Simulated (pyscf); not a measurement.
GeH₃• + dichlorosilane (Cl–SiH₂–Cl) → Cl–GeH₃ + •H₂Si–Cl, an atom transfer (doublet surface; Cl–Si broken, Cl–Ge formed). Structures and frequencies: ωB97X-D3(BJ)/def2-SVP in PySCF. Energies in kcal/mol from the separated reactants.

Small-basis levels: PySCF, no dispersion term, spherical d functions. Open shells are spin-unrestricted. 

### Question
Quick HF/3-21G single points give ΔE‡ = 13.2 kcal/mol and ΔE = -6.2 kcal/mol. What does ωB97M-D3(BJ)/def2-TZVP give, and how far is the quick result from it?

### Answer
ωB97M-D3(BJ)/def2-TZVP gives ΔE‡ = 24.9 kcal/mol and ΔE = +14.9 kcal/mol. HF/3-21G lies 11.7 kcal/mol under it in the barrier and 21.0 kcal/mol under it in the reaction energy, so on this step it does not hold to within 3.0 kcal/mol. ωB97M-D3(BJ)/def2-TZVP has limits of its own. The same reactants have a lower exit, to GeH₄ + Cl–SiH•–Cl (barrier +11.7 kcal/mol at ωB97M-D3(BJ)/def2-TZVP, against +24.9 kcal/mol here). One saddle was located; it need not be the lowest between these sides. The angle at the transferred Cl is 176°. In the def2 sets elements up to Kr have no core potential.
